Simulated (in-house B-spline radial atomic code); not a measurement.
Inner levels of actinium as electrons are removed. A shift is the extra binding of the orbital against the neutral atom ([Rn] 6d1 7s2). Computed with a radial B-spline atomic code at the basis-set limit: non-relativistic Hartree-Fock, average of the configuration, point nuclei.

This level leaves out relativity, spin-orbit splitting included, which matters for heavy ions.

```
  ion           configuration  shift of 2p (eV)  shift of 3p (eV)  shift of 4d (eV)  radius of 2p (bohr)  radius of 3p (bohr)  radius of 4d (bohr)  Σ<r²> (bohr²)  change of density at nucleus (bohr⁻³)
Ac21+               [Xe] 4f14             470.2             460.2            445.85             0.060109              0.16858              0.37646         10.894                                 71.364
Ac22+  [Kr] 4d10 4f14 5s2 5p5            508.43             496.9            480.89             0.060108              0.16857              0.37597         10.141                                 98.721
Ac23+  [Kr] 4d10 4f14 5s2 5p4            547.29            534.15            516.41             0.060106              0.16856              0.37546         9.4091                                 126.78
Ac24+  [Kr] 4d10 4f14 5s2 5p3                 ?                 ?                 ?                    ?                    ?                    ?              ?                                      ?
Ac25+  [Kr] 4d10 4f14 5s2 5p2                 ?                 ?                 ?                    ?                    ?                    ?              ?                                      ?
Ac26+  [Kr] 4d10 4f14 5s2 5p1            667.62            649.19            625.71               0.0601              0.16851              0.37384          7.337                                 215.26
Ac27+      [Kr] 4d10 4f14 5s2            708.96            688.61            663.05             0.060098               0.1685              0.37327          6.684                                 246.17
Ac28+      [Kr] 4d10 4f14 5s1            751.17            729.11            701.41             0.060096              0.16848              0.37266         6.0733                                -206.74
Ac29+          [Kr] 4d10 4f14            793.96            770.11            740.18             0.060094              0.16845              0.37204          5.478                                -676.85
Ac30+          [Kr] 4d10 4f13            861.98            838.18            797.08             0.060096              0.16838              0.36957          5.249                                -638.19
Ac31+          [Kr] 4d10 4f12            931.52            907.64            854.88             0.060099              0.16831              0.36712         5.0295                                -597.86
Ac32+          [Kr] 4d10 4f11           1002.56            978.48            913.58             0.060101              0.16822              0.36467          4.819                                 -555.8
Ac33+          [Kr] 4d10 4f10           1075.09           1050.69            973.16             0.060104              0.16813              0.36224         4.6168                                -512.07
Ac34+           [Kr] 4d10 4f9           1149.12           1124.25           1033.62             0.060106              0.16804              0.35982         4.4225                                -466.64
Ac35+           [Kr] 4d10 4f8           1224.63           1199.15           1094.94             0.060109              0.16794              0.35742         4.2355                                -419.52
Ac36+           [Kr] 4d10 4f7           1301.61           1275.37           1157.13             0.060111              0.16783              0.35503         4.0555                                -370.74
Ac37+           [Kr] 4d10 4f6           1380.07            1352.9           1220.17             0.060114              0.16772              0.35266          3.882                                -320.26
Ac38+           [Kr] 4d10 4f5                 ?                 ?                 ?                    ?                    ?                    ?              ?                                      ?
Ac39+           [Kr] 4d10 4f4           1541.37           1511.84           1348.79             0.060119              0.16747              0.34798         3.5534                                 -214.3
Ac40+           [Kr] 4d10 4f3            1624.2           1593.23           1414.36             0.060122              0.16734              0.34567         3.3976                                 -158.8
Ac41+           [Kr] 4d10 4f2           1708.49           1675.87           1480.76             0.060124               0.1672              0.34338         3.2472                                -101.63
```

Problem. Fill in the row of Ac24+.

Solution. shift of 2p (eV): 586.78; shift of 3p (eV): 571.95; shift of 4d (eV): 552.39; radius of 2p (bohr): 0.060104; radius of 3p (bohr): 0.16854; radius of 4d (bohr): 0.37494; Σ<r²> (bohr²): 8.6987; change of density at nucleus (bohr⁻³): 155.55.

Problem. Fill in the row of Ac25+.

Solution. shift of 2p (eV): 626.89; shift of 3p (eV): 610.3; shift of 4d (eV): 588.82; radius of 2p (bohr): 0.060102; radius of 3p (bohr): 0.16853; radius of 4d (bohr): 0.3744; Σ<r²> (bohr²): 8.0083; change of density at nucleus (bohr⁻³): 185.05.

Problem. Fill in the row of Ac38+.

Solution. shift of 2p (eV): 1459.99; shift of 3p (eV): 1431.73; shift of 4d (eV): 1284.06; radius of 2p (bohr): 0.060116; radius of 3p (bohr): 0.1676; radius of 4d (bohr): 0.35031; Σ<r²> (bohr²): 3.7148; change of density at nucleus (bohr⁻³): -268.13.

Timing: 22 timed runs behind this took 0.05 to 0.12 s of wall time each (median 0.09 s), on one thread (processor not recorded).
